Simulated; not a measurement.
Reactions of `CCN1BC1`.

Gas-phase electronic energies from the program, PBE0-D4/def2-TZVP geometries. CCSD(T)/CBS adds triple-zeta CCSD(T) − MP2 to the extrapolated MP2 energy (def2 sets, frozen cores). This one scheme is used for every species. DFT in def2-TZVPP. B3LYP here is the variant with VWN-RPA as its local correlation; programs differ in this. def2 core potentials past Kr. For I, Ta outer-core shells are correlated without core-valence functions, which leaves a few kJ/mol of doubt a bond. Each species was taken in one conformer, which may not be the lowest.

```json
{"reaction": "`CCN1BC1` + `[OH][AlH][I]` → `CC[O][AlH][I]` + `B1CN1`", "ωB97X-V (kJ/mol)": "35", "B3LYP-D4 (kJ/mol)": "35", "PBE0-D4 (kJ/mol)": "39", "CCSD/CBS(def2) (kJ/mol)": "39"}
{"reaction": "`CCN1BC1` + `C#CO` → `C#COCC` + `B1CN1`", "ωB97X-V (kJ/mol)": "18", "B3LYP-D4 (kJ/mol)": "19", "PBE0-D4 (kJ/mol)": "23", "CCSD/CBS(def2) (kJ/mol)": "22"}
{"reaction": "`CCN1BC1` + `OCCO` → `COCCO` + `CN1BC1`", "ωB97X-V (kJ/mol)": "41", "B3LYP-D4 (kJ/mol)": "39", "PBE0-D4 (kJ/mol)": "45", "CCSD/CBS(def2) (kJ/mol)": "46"}
{"reaction": "`CCN1BC1` + `[NH]=[Ta]([F])([F])[F]` → `C[N]=[Ta]([F])([F])[F]` + `CN1BC1`", "ωB97X-V (kJ/mol)": "22", "B3LYP-D4 (kJ/mol)": "15", "PBE0-D4 (kJ/mol)": "18", "CCSD/CBS(def2) (kJ/mol)": "23"}
```

Q: Give the CCSD(T)/CBS values in the same order. (Best estimate.)

A: Computed: 40, 22, 47, 22 kJ/mol.

Largest T1 diagnostic: 0.019, for `[NH]=[Ta]([F])([F])[F]`.

Wall-clock times of runs on species here (5 to 13 atoms): PBE0-D4/def2-TZVPP single point (11 runs), 0.45 to 4.5 s each; PBE0-D4/def2-TZVP vibrational analysis (6 runs), 10 s to 2.7 min each. They ran on 2 to 4 threads of various AMD EPYC, Arm Neoverse and Intel Xeon processors (where recorded). Some hosts were shared, and the program was a development build.
